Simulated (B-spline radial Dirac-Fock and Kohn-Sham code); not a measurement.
# Scattering functions of Pd⁴⁺

System: the Pd⁴⁺ ion in the configuration [Kr] 4d5 5p1 (an excited configuration).

The run's input, task.json:

```json
{"items": [{
  "Z": 46,
  "q": 4,
  "cfg": [[1, 0, 2], [2, 0, 2], [2, 1, 6], [3, 0, 2], [3, 1, 6], [3, 2, 10], [4, 0, 2], [4, 1, 6], [4, 2, 5], [5, 1, 1]],
  "A": 106,
  "rrms": 4.5318,
  "do": ["scatter"],
  "s": [0.0, 0.05, 0.1, 0.15, 0.2, 0.25, 0.3, 0.35, 0.4, 0.45, 0.5, 0.6, 0.7, 0.8, 0.9, 1.0, 1.1, 1.2, 1.4, 1.6, 1.8, 2.0, 2.5, 3.0, 3.5, 4.0, 5.0, 6.0],
  "pz": [0, 0.1, 0.2, 0.3, 0.4, 0.5, 0.6, 0.8, 1.0, 1.2, 1.4, 1.6, 1.8, 2.0, 2.5, 3.0, 4.0, 5.0, 7.0, 10.0, 15.0, 20.0, 30.0, 40.0, 60.0, 100.0],
  "hv_scatter": [2000, 5000, 10000, 17479.3, 20000, 30000, 200000, 500000]
}]}
```

Launch: `python xray_run.py task.json out`

Level of theory: relativistic Hartree-Fock (Dirac-Fock) wave functions, averaged over the configuration; a radial finite-basis atomic code. f₀ is the Fourier transform of the spherical electron density, S the Waller-Hartree incoherent function, and s = sin θ/λ. The electron scattering factor follows from the Mott-Bethe formula f_e = 0.023934 Å⁻¹·(Z − f₀)/s².

```tsv
s (Å⁻¹)	f₀	S	f_e (Å)
0	42.000	0.000	–
0.05	41.501	0.602	43.067
0.1	40.129	2.055	14.051
0.15	38.174	3.779	8.325
0.2	35.932	5.511	6.024
0.25	33.616	7.205	4.742
0.3	31.350	8.831	3.896
0.35	29.207	10.371	3.281
0.4	27.234	11.828	2.807
0.45	25.460	13.213	2.428
0.5	23.891	14.527	2.117
0.6	21.319	16.931	1.641
0.7	19.324	19.004	1.303
0.8	17.680	20.758	1.059
0.9	16.218	22.255	0.880
1	14.852	23.572	0.746
1.1	13.553	24.763	0.642
1.2	12.330	25.861	0.560
1.4	10.178	27.829	0.437
1.6	8.502	29.524	0.351
1.8	7.291	30.975	0.286
2	6.450	32.212	0.237
2.5	5.248	34.585	0.156
3	4.469	36.262	0.110
3.5	3.750	37.494	0.083
4	3.090	38.403	0.064
5	2.113	39.563	0.042
6	1.576	40.219	0.030
```

f₀ starts at the number of electrons, 42, and has fallen to half at s ≈ 0.62 Å⁻¹. The sum of ⟨r²⟩ over the electrons is 27.68 bohr². For an ion f_e diverges as s goes to zero, because of the net charge.

Values without a named source are computed, but for edge energies of neutral atoms, which are taken from tables.
